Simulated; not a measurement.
The numbers below are computed, except where a source is named.
U2+, 90 electrons, occupied as [Rn] 5f4 (the NIST ground configuration). Code: a radial shooting solver on a logarithmic mesh with Libxc functionals. Model: Dirac Kohn-Sham, LDA (Slater exchange, Perdew-Wang correlation), spin-unpolarised, spherical densities, finite nucleus; open shells are shared between the two j in proportion to 2j + 1; Fermi nuclear charge, rms radius 5.8571 fm.

Spin-orbit splittings of the eigenvalues, e(l+1/2) - e(l-1/2), with zeta = 2 splitting/(2l+1) and mean radii in bohr:

shell  occ.  splitting (eV)  zeta (eV)  <r> j=l-1/2  <r> j=l+1/2
2p        6            3823       2549      0.04578      0.05600
3p        6           880.6      587.1       0.1383       0.1567
3d       10           178.9      71.56       0.1351       0.1405
4p        6           229.8      153.2       0.3184       0.3551
4d       10           42.30      16.92       0.3518       0.3628
4f       14           11.02      3.148       0.3521       0.3576
5p        6           54.62      36.41       0.6947       0.7749
5d       10           8.056      3.222       0.8705       0.8994
5f        4          0.7762     0.2218        1.519        1.571
6p        6           8.623      5.748        1.668        1.910
6d        0          0.6159     0.2464        2.781        2.889
6f        0         0.03113   0.008895        7.155        7.236
7p        0           1.320     0.8803        4.197        4.684

Time and hardware: the calculation behind this took 0.21 s of wall time on one thread (processor not recorded).
